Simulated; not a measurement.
Onium cations: PBE-D4/def2-SVP single points on relaxed structures, gas phase. Core potentials for I, no spin–orbit coupling. The structures are stationary points that may keep the symmetry of their start.

```tsv
species	atoms	state	geometry	HOMO (eV)	LUMO (eV)	gap (eV)	point group (within 0.1 Å)
N-butylpyridinium (C9H14N⁺)	24	singlet	PBE-D4/def2-SVP	-11.02	-7.42	3.60	Cs
tris(4-fluorophenyl)sulfonium (C18H12F3S⁺)	34	singlet	PBE-D4/def2-SVP	-9.67	-5.79	3.89	C3
(4-phenylthiophenyl)diphenylsulfonium (C24H19S2⁺)	45	singlet	PBE-D4/def2-SVP	-8.23	-5.43	2.79	C1
```

Problem. Estimate the rows for (4-methoxyphenyl)phenyliodonium (C13H12IO⁺) (singlet, PBE-D4/def2-SVP geometry).

Solution. 
```
                                    species  atoms    state         geometry  HOMO (eV)  LUMO (eV)  gap (eV)  point group (within 0.1 Å)
(4-methoxyphenyl)phenyliodonium (C13H12IO⁺)     27  singlet  PBE-D4/def2-SVP      -9.13      -6.43      2.70                          C1
```

The gap (eV) runs from 2.70 ((4-methoxyphenyl)phenyliodonium) to 3.89 (tris(4-fluorophenyl)sulfonium).

Cost: 16 of the runs behind this (inputs of 24 to 45 atoms) took 2.7 s to 2.1 min of wall time each (median 15 s), on 2 to 8 threads of various AMD EPYC, Arm Neoverse and Intel Xeon processors, plus one NVIDIA H100 GPU for 3 of the runs. The hosts and some GPUs were shared with other jobs. The program was a development build.
